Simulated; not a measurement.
Correlation energies from several functionals, in hartree. Species: Mo [Kr] 4d5 5s1; Ga8+ [Ar] 3d5; Cu [Ar] 3d10 4s1. Method: non-relativistic Kohn-Sham, LDA (Slater exchange, Perdew-Wang correlation), spin-polarised, spherical densities, point nucleus; computed with a radial shooting solver on a logarithmic mesh with Libxc functionals. Every spin shell is full or empty, so the densities are truly spherical. Functionals are evaluated on that one density, not self-consistently.

| functional | Mo | Ga8+ | Cu |
|---|---|---|---|
| PW92 | -3.8147 | -2.2026 | -2.5436 |
| VWN5 | -3.8323 | -2.2134 | -2.5558 |
| PZ | -3.8074 | -2.1900 | -2.5387 |
| Wigner | -2.0736 | -1.1602 | -1.5144 |
| Chachiyo | -3.7587 | -2.1630 | -2.5035 |
| PBE | -2.0798 | -1.0901 | -1.3406 |
| PBEsol | -2.3681 | -1.2561 | -1.5387 |
| P86 | -2.3611 | -1.2555 | -1.5239 |
| OP (B88) | -1.9302 | -1.0880 | -1.3185 |
| TPSS | -2.0763 | -1.0950 | -1.3432 |
| Tao-Mo | -1.9967 | -1.0341 | -1.2770 |

Cost: 3 timed runs behind this took 0.12 to 0.17 s of wall time each, on one thread (processor not recorded).
